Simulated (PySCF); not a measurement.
# Computed properties of SiBr2F2, SMILES F[Si](F)(Br)Br

SiBr₂F₂, SMILES F[Si](Br)(Br)F. Geometry optimised at PBE0-D3(BJ)/def2-SVP. With four single atoms around silicon, the molecule has no other conformers. All values are computed for the isolated molecule unless a solvent is named; none is compared with measurement here.

**Structure.** The optimised structure has C2v symmetry. All 9 harmonic modes at PBE0-D3(BJ)/def2-SVP (PySCF) are real, so it is a minimum. With heavy atoms numbered as in [F:1][Si:2]([F:3])([Br:4])[Br:5], the shortest bond between them is Si2–F3 at 1.601 Å and the longest Si2–Br5 at 2.177 Å.

**Vibrations.** The strongest infrared lines (harmonic, unscaled, degenerate partners summed) lie at 563 cm⁻¹ (298 km/mol, Si 85 %, Br 13 %), 904 cm⁻¹ (175 km/mol, F 61 %, Si 39 %), 990 cm⁻¹ (129 km/mol, F 52 %, Si 48 %). The softest mode is at 114 cm⁻¹ and the zero-point energy is 5.6 kcal/mol.

**Electronic structure.** PBE0/def2-TZVP (PySCF) places the frontier levels at -9.12 and -0.85 eV, a gap of 8.27 eV, and gives a dipole moment of 1.04 D and a mean polarisability of 58.3 bohr³. PBE/def2-TZVP (PySCF) at the same geometry gives -7.79 and -1.81 eV, so its gap is 2.29 eV narrower. An orbital gap is neither the optical nor the fundamental gap.

**Excitations.** TDA-CAM-B3LYP/def2-SVPD (PySCF) has S1 at 6.81 eV (182 nm, f = 0.048, weak); the most intense of the 10 singlets computed lies at 8.88 eV (f = 0.08). T1 (TDA) is at 6.24 eV, 0.57 eV under S1. TDA-PBE/def2-SVPD (PySCF) puts S1 at 6.03 eV. No vertical singlet excitation falls in the visible range (under 3.1 eV).

**NMR.** GIAO shifts at HF/pcSseg-1 (PySCF) (non-relativistic, atoms alike by connectivity averaged): ²⁹Si at -23.7 ppm against TMS; ¹⁹F at -79.5 ppm against CFCl3. Without spin–orbit terms, shifts of atoms bonded to Cl or Br come out too high.

**Solvation.** SMD-PBE0/def2-SVP (PySCF) gives -0.2 kcal/mol in water, -3.7 kcal/mol in 1-octanol, -3.9 kcal/mol in chlorobenzene (1 M in both phases, gas-phase geometry); of these solvents chlorobenzene holds the molecule best.
